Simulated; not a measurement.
Energy difference R1 → 5 P1, each structure at its B3LYP-D3(BJ)/def2-TZVP stationary point, reached from a drawn start (curvature not checked).
P1, H2O (SMILES O) (charge 0, multiplicity 1):
```xyz
3

O      0.000     0.000     0.390
H      0.000     0.765    -0.195
H      0.000    -0.765    -0.195
```
R1, H10O5 (SMILES O.O.O.O.O) (charge 0, multiplicity 1, Z-matrix in Å and degrees):
```
O
H 1 0.9614
H 1 0.9891 2 106.10
O 3 1.7103 2 144.40 1 175.00
H 4 0.9620 3 115.80 2 112.91
H 4 0.9891 5 105.85 3 -123.41
O 6 1.7087 5 142.52 4 -172.34
H 7 0.9617 6 118.12 5 -128.07
H 7 0.9892 8 106.19 6 125.28
O 9 1.7076 8 144.04 7 173.05
H 10 0.9619 9 116.84 8 128.59
H 10 0.9889 11 106.06 9 -124.45
O 12 1.7098 11 143.88 10 -174.40
H 13 0.9615 12 116.48 11 -126.01
H 13 0.9881 14 106.47 12 125.60
```

P less R. No zero-point or thermal terms. One arrangement of each flexible species, with no search for the lowest. No counterpoise correction.

Correlated levels freeze the cores.

The values were computed with an electronic-structure code (Gaussian basis) for Hartree–Fock, density functionals and correlated methods. Each number belongs to the level named beside it.

Total energies in hartree:

```
structure  PBE/def2-TZVPPD  PBE0/def2-TZVPPD  CCSD(T)/aug-cc-pVDZ
---------  ---------------  ----------------  -------------------
P1              -76.383563        -76.383289           -76.273845
R1             -381.978995       -381.975461          -381.428507
```

Work out the reaction energy at each level in kcal/mol (1 hartree = 627.50947 kcal/mol), and say how far PBE/def2-TZVPPD lies from CCSD(T)/aug-cc-pVDZ.


- PBE/def2-TZVPPD: 5 × (-76.383563) − (-381.978995) = 0.061180 hartree = 38.39 kcal/mol
- PBE0/def2-TZVPPD: 5 × (-76.383289) − (-381.975461) = 0.059016 hartree = 37.03 kcal/mol
- CCSD(T)/aug-cc-pVDZ: 5 × (-76.273845) − (-381.428507) = 0.059282 hartree = 37.20 kcal/mol
PBE/def2-TZVPPD less CCSD(T)/aug-cc-pVDZ: 1.19 kcal/mol. CCSD(T)/aug-cc-pVDZ is the level counted from, the highest shown, and no exact or measured value.

The program is an electronic-structure code.
